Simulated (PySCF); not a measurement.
Level of theory: PBE-D3(BJ)/def2-TZVP // r2SCAN-D4/def2-SVP run with PySCF. Gas-phase values, no solvent. One relaxed conformer stands for a flexible species; it need not be the lowest. 

Reference species: [Zr(Br)4] (neutral, multiplicity 1).

The HOMO is -7.66 eV and the mean distance from the central atom to its bonded neighbours is 2.477 Å. The coordination number is 4.

Changed species: [Zr(OCH3)(Br)3] (3 of 4 OCH3 replaced by Br; the reference has 4 of 4 OCH3 replaced by Br).

Task: Give the shifts of the HOMO, mean distance from the central atom to its bonded neighbours and coordination number.

Result: the HOMO increases by 0.41 eV, to -7.25 eV; the mean distance from the central atom to its bonded neighbours falls by 0.130 Å, to 2.347 Å; the coordination number is nearly the same.
